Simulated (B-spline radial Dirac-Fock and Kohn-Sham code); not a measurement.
Calculated with an atomic code on a B-spline grid, using Dirac-Fock (average of configuration) total-energy differences with a finite nucleus, the Breit interaction including its frequency dependence, and self-energy and vacuum-polarisation corrections. Free atoms and ions in their tabulated ground configurations, energies from the vacuum level.

**Question.** Order these levels by binding energy, lowest first.
A. Ca⁶⁺ 3p
B. Ds⁵⁺ 5f5/2
C. Zn⁺ 3p3/2
D. Am 5d5/2
E. Db⁴⁺ 5f7/2
F. V²⁺ 3s

**Answer.** E (68.54 eV), F (101.3 eV), C (107.6 eV), D (116.6 eV), A (125.0 eV), B (129.5 eV).

**Question.** Order these levels by binding energy, lowest first.
A. Pu⁺ 6p1/2
B. Po 5d5/2
C. Tl 5d5/2
D. Fe²⁺ 3d
E. Lu²⁺ 4f5/2
F. Th³⁺ 5f

**Answer.** C (19.19 eV), F (26.56 eV), D (31.72 eV), E (33.03 eV), B (37.68 eV), A (40.40 eV).
